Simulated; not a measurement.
A set of 12 reactions (ligand exchange), with CCSD(T)/CBS values in kJ/mol:

```json
{"reaction": "`F[SiH2]C[SiH3]` + `O[SiH](O)Br` → `O[SiH](Br)O[SiH3]` + `C[SiH2]F`", "ΔE": "-101.9"}
{"reaction": "`C=C[CH2][AlH][F]` + `FCS` → `FC[S][AlH][F]` + `C=CC`", "ΔE": "-125.7"}
{"reaction": "`[CH3][GaH][BH]N` + `OCF` → `NBOCF` + `[CH3][GaH2]`", "ΔE": "-130.4"}
{"reaction": "`[BH2][GeH]([CH3])[SiH3]` + H–F → `[CH3][GeH]([F])[SiH3]` + BH₃", "ΔE": "-55.8"}
{"reaction": "`OC/C=C/[SiH3]` + `[OH][SnH3]` → `[SiH3][O][SnH3]` + `C=CCO`", "ΔE": "-105.5"}
{"reaction": "`[GaH2][SiH2][SnH3]` + `N=C=O` → `O=C=[N][SnH3]` + `[SiH3][GaH2]`", "ΔE": "-6.3"}
{"reaction": "`[GaH2][SiH2][SnH3]` + `C[SeH]` → `C[Se][SnH3]` + `[SiH3][GaH2]`", "ΔE": "-35.3"}
{"reaction": "`F[SiH2]C[SiH3]` + `[OH][AlH][SiH3]` → `[SiH3][O][AlH][SiH3]` + `C[SiH2]F`", "ΔE": "-104.4"}
{"reaction": "`O=CB([SiH3])[AsH2]` + NH₃ → `N[AsH2]` + `O=CB[SiH3]`", "ΔE": "83.0"}
{"reaction": "`B[NH][GaH][CH3]` + H₂S → `[CH3][GaH][SH]` + `BN`", "ΔE": "-58.8"}
{"reaction": "`C[O][Ga]([NH2])[OH]` + HCl → `C[O][Ga]([NH2])[Cl]` + H₂O", "ΔE": "-69.8"}
{"reaction": "`OCBCF` + `C[SeH]` → `C[Se]BCF` + CH₃OH", "ΔE": "-94.3"}
```

Gas-phase electronic energies from the program, PBE0-D4/def2-TZVP geometries. CCSD(T)/CBS adds triple-zeta CCSD(T) − MP2 to the extrapolated MP2 energy (def2 sets, frozen cores). This one scheme is used for every species. DFT in def2-TZVPP. B3LYP here is the variant with VWN-RPA as its local correlation; programs differ in this. Elements past krypton have def2 core potentials. For As, Br, Ga, Ge, Se, Sn outer-core shells are correlated without core-valence functions, which leaves a few kJ/mol of doubt a bond. Scalar relativity is left out up to krypton. Each species was taken in one conformer, which may not be the lowest. Close contacts that the SMILES don't draw, and that count in the energies: Al···F 1.96 Å in `FC[S][AlH][F]`; B···O 1.70 Å in `OCBCF`.

(1) Give the mean, mean absolute and largest difference (level minus CCSD(T)/CBS, kJ/mol) for: PBE-D4, r2SCAN-D4, ωB97X-V, ωB97M-V, B2PLYP, r2SCAN, B3LYP, HF/def2-TZVPP, SCS-MP2/def2-TZVPP, CCSD(T)/def2-TZVPP, HF/def2-QZVPP, SCS-MP2/def2-QZVPP, MP2/CBS(def2), CCSD/CBS(def2). (Best estimate.)

The largest T1 diagnostic in the set is 0.021, for `O=CB[SiH3]` (customary mark 0.02).

CCSD(T)/CBS is a level of theory with its own doubt, and the functionals carry their triple-zeta basis error, so these figures describe this set and don't rank the functionals.

Answers

(1) Computed: 
```
             level   mean  mean absolute  largest
            PBE-D4    8.6           11.1     23.3
         r2SCAN-D4    1.1            5.7     15.1
           ωB97X-V   -2.0            5.2    -17.6
           ωB97M-V   -1.2            5.3    -13.2
            B2PLYP   -4.1            5.4    -17.5
            r2SCAN    0.8            5.8     15.0
             B3LYP   -4.2            6.2    -20.6
     HF/def2-TZVPP  -19.3           19.3    -43.8
SCS-MP2/def2-TZVPP   -4.3            6.1    -15.3
CCSD(T)/def2-TZVPP    0.3            2.8      5.3
     HF/def2-QZVPP  -20.3           20.3    -46.7
SCS-MP2/def2-QZVPP   -4.9            5.9    -14.6
     MP2/CBS(def2)   -0.7            1.7     -3.7
    CCSD/CBS(def2)   -2.0            2.1     -3.9
```

Wall times of runs on species here (2 to 13 atoms): PBE-D4/def2-TZVPP single point (43 runs), 0.2 to 4.8 s each on 2 to 4 threads; r2SCAN-D4/def2-TZVPP single point (43 runs), 0.45 to 8.5 s each on 2 to 4 threads; wB97X-V/def2-TZVPP single point (43 runs), 0.4 to 16 s each on 2 to 4 threads; CCSD(T)/def2-QZVPP single point (10 runs), 0.75 s to 1.9 min each on 2 to 4 threads; PBE0-D4/def2-TZVP relaxation (43 runs), 0.6 s to 4.5 min each on 2 to 4 threads, plus one NVIDIA H100 GPU for one of the runs; PBE0-D4/def2-TZVP vibrational analysis (39 runs), 0.8 s to 3.6 min each on 2 to 4 threads. They ran on various AMD EPYC, Arm Neoverse and Intel Xeon processors (where recorded). Some hosts and some GPUs were shared, and the program was a development build.
